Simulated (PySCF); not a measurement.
# [Ni(NCO)4]2-: what the settings change

[Ni(NCO)4]2- holds Ni(II), d8, at total charge -2. The structure is a PBE0-D3(BJ)/def2-SVP, IEF-PCM water geometry optimised for multiplicity 3; coordination tetrahedral, point group C2v, metal–donor distances 1.96 Å.

```
13

Ni    0.000    0.000    0.000
N     1.265    1.265    0.810
C     2.071    2.071    1.151
O     2.878    2.878    1.511
N    -1.109    1.109   -1.171
C    -1.783    1.783   -1.877
O    -2.466    2.466   -2.588
N     1.109   -1.109   -1.171
C     1.783   -1.783   -1.877
O     2.466   -2.466   -2.588
N    -1.265   -1.265    0.810
C    -2.071   -2.071    1.151
O    -2.878   -2.878    1.511
```

Method (PySCF 2.14, density fitting): CASSCF(8,5) with orbitals averaged over all microstates of the shell, strongly contracted NEVPT2 on the averaged canonical orbitals; basis x2c-TZVPall on the metal, x2c-SVPall elsewhere; spin-free X2C; IEF-PCM water; spin-orbit coupling by state interaction with the mean-field operator over all roots.

Base run: NEVPT2 ground state 3B2 (from 3T1), next 3B1 (from 3T1) at 2655, then 3A2 (from 3T1) at 3307 cm⁻¹, 10Dq(CASSCF) 3659, B(CASSCF) 1245, ζ 642 cm⁻¹, D -45.45 cm⁻¹, g 2.414 2.450 2.704, μeff(300 K) 3.73 μB.

Q: What happens with orbitals averaged over the highest spin alone?

A: NEVPT2 ground state 3B2 (from 3T1), next 3B1 (from 3T1) at 2608, then 3A2 (from 3T1) at 3244 cm⁻¹, 10Dq(CASSCF) 3648, B(CASSCF) 1251, ζ 644 cm⁻¹, D -46.21 cm⁻¹, g 2.422 2.460 2.719, μeff(300 K) 3.75 μB.

NEVPT2 lifts 3A2 (from 3T1) from 2543 to 3307 cm⁻¹; on the d shell alone such lifts tend to overshoot.

Run times: of two timed runs behind this (inputs of 13 atoms), the shorter took 31 s of wall time and the longer 36 s, on one thread of Intel Xeon Platinum 8488C. The hosts were shared with other jobs, which can slow a run.
